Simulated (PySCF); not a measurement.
Geometry:
| atom | x (Å) | y (Å) | z (Å) |
| --- | --- | --- | --- |
| C1 | -2.425 | 0.411 | -0.222 |
| C2 | -1.347 | 0.204 | 0.833 |
| C3 | -0.106 | -0.583 | 0.382 |
| C4 | -0.427 | -2.015 | -0.025 |
| C5 | 0.644 | 0.172 | -0.713 |
| S6 | 2.258 | -0.540 | -1.208 |
| Si7 | 3.401 | -0.216 | 0.572 |
| H8 | -3.277 | 0.967 | 0.198 |
| H9 | -2.056 | 0.989 | -1.084 |
| H10 | -2.815 | -0.544 | -0.604 |
| H11 | -1.784 | -0.322 | 1.699 |
| H12 | -1.018 | 1.186 | 1.215 |
| H13 | 0.561 | -0.629 | 1.263 |
| H14 | 0.494 | -2.563 | -0.272 |
| H15 | -0.940 | -2.551 | 0.788 |
| H16 | -1.076 | -2.046 | -0.914 |
| H17 | 0.803 | 1.223 | -0.422 |
| H18 | 0.063 | 0.182 | -1.649 |
| H19 | 4.824 | -0.431 | 0.183 |
| H20 | 3.062 | -1.152 | 1.688 |
| H21 | 3.196 | 1.183 | 1.060 |

Geometry: PBE0-D3(BJ)/def2-SVP; GIAO shifts from PySCF, gas phase, non-relativistic, averaged over equivalent atoms.

At WP04/pcSseg-1 (203 basis functions, 84 s wall time on 1 thread of an Intel Xeon, shared host):
```json
{"atoms": "C5", "δ (ppm)": "42.9"}
{"atoms": "C3", "δ (ppm)": "38.3"}
{"atoms": "C2", "δ (ppm)": "32.8"}
{"atoms": "C4", "δ (ppm)": "17.7"}
{"atoms": "C1", "δ (ppm)": "10.7"}
{"atoms": "S6", "δ (ppm)": "-156.1"}
{"atoms": "Si7", "δ (ppm)": "-43.2"}
{"atoms": "H19/H20/H21", "δ (ppm)": "3.88"}
{"atoms": "H18", "δ (ppm)": "2.25"}
{"atoms": "H17", "δ (ppm)": "2.22"}
{"atoms": "H11", "δ (ppm)": "1.37"}
{"atoms": "H13", "δ (ppm)": "1.34"}
{"atoms": "H12", "δ (ppm)": "1.23"}
{"atoms": "H14/H15/H16", "δ (ppm)": "1.10"}
{"atoms": "H8/H9/H10", "δ (ppm)": "0.82"}
```

δ = σ(ref) − σ, references computed at the same level: TMS for ¹³C (σref 172.44) and ²⁹Si (σref 338.69) and ¹H (σref 31.56); ³³S (σref 462.27) vs CS2.

Problem. Estimate the result of repeating the calculation with PBE0/pcSseg-1.

Solution. 
```csv
atoms,δ at PBE0/pcSseg-1,change
C5,40.8,-2.1
C3,34.9,-3.4
C2,31.3,-1.5
C4,15.7,-2.0
C1,7.6,-3.1
S6,-190.5,-34.4
Si7,-50.3,-7.1
H19/H20/H21,4.53,+0.65
H18,2.36,+0.11
H17,2.21,-0.01
H11,1.46,+0.09
H13,1.41,+0.07
H12,1.30,+0.07
H14/H15/H16,1.09,-0.01
H8/H9/H10,0.81,-0.01
```

Referencing at the same level of theory: TMS for ¹³C (σ = 184.41 ppm), ²⁹Si (σ = 351.99 ppm), ¹H (σ = 31.27 ppm); ³³S (σ = 495.66 ppm) against CS2.

The largest change is at S6 (sulfur bonded to C, Si). Cost: 203 basis functions, 90 s wall time on 1 thread of an Intel Xeon, shared host. The order of the carbon signals is the same at both levels.
